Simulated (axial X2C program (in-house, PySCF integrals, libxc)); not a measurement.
Which molecule has these constants?

All values come from calculations with an in-house all-electron X2C program for linear molecules (integrals from PySCF), spin-free (one-electron X2C) or two-component (2c: spin–orbit coupling with atomic mean-field Coulomb and Gaunt terms, which also bring small scalar terms), in Dyall basis sets with cores contracted in-house; open shells are unrestricted.

A two-component PBE0 calculation in a Dyall 3-zeta basis gave Re = 2.410 Å, ωe = 369.6 cm⁻¹, De = 1.99 eV, dipole magnitude 2.76 D, Ω = 3/2.

Question: Which molecule is it?
A. CsS
B. TaS
C. ErS
D. AtS
E. BiS

Answer: D. The others have BiS 2.314 Å and 424.0 cm⁻¹ (Ω = 1/2); ErS 2.258 Å and 471.5 cm⁻¹ (Ω = 7); CsS 3.051 Å and 197.5 cm⁻¹ (Ω = 3/2); TaS 2.099 Å and 570.4 cm⁻¹ (Ω = 3/2).

Each entry is the lowest single determinant of a limited PBE0 search at one distance. De goes to single-determinant-based atoms at the same level (for ions the charge split of lowest energy) and is withheld (n/a) where an atom does not fit its ground term or J level. Main or longest-lived isotopes. One determinant is a doubtful description, or other states lie close, for BiS, ErS, CsS, TaS; these need not be ground states, and all values refer to the states named. With several unpaired electrons the Ω given is that of one determinant, not necessarily of the lowest component. Some light 2c atoms are not at their ground J level, so De misses part of their lowering (0.04 eV or less). The functionals have no current term, which raises determinants with orbital currents.

Time and hardware: 5 timed runs behind this (inputs of 2 atoms) needed 12 to 54 s of wall time each (median 13 s), on 1 to 2 threads of Arm Neoverse V1 (where recorded). Some hosts were shared, so the times are rough.
